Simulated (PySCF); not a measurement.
# How methods differ on the ionisation energy of At

At [Xe] 4f14 5d10 6s2 6p5 (2P) → At⁺ [Xe] 4f14 5d10 6s2 6p4 (3P), as a difference of total energies. All numbers are calculated (PySCF 2.14, the spin-free X2C one-electron Hamiltonian (Gaussian nucleus), in aug-cc-pwCVTZ-DK3 (11s10p8d5f1g, 125 functions)). Correlated levels: valence: [Xe] 4f14 5d10 frozen. The calculations carry no spin-orbit coupling.

| method | ionisation energy (eV) |
| --- | --- |
| UHF | 8.980 |
| MP2 (valence) | 9.708 |
| SCS-MP2 (valence) | 9.716 |
| CCSD (valence) | 9.739 |
| CCSD(T) (valence) | 9.781 |

Q: How much does correlation contribute at CCSD(T) (valence)?

A: 9.781 − (8.980) = 0.801 eV, measured against UHF.

Spin-orbit coupling is strong in these open shells (close to jj coupling). The scalar numbers leave it out and a first-order estimate fails, so it can dominate the gap to the real levels.

Errors of the correlated levels include the incompleteness of this basis and the frozen core.

For comparison: 9.318 eV (measured; NIST Atomic Spectra Database, ionization energies).
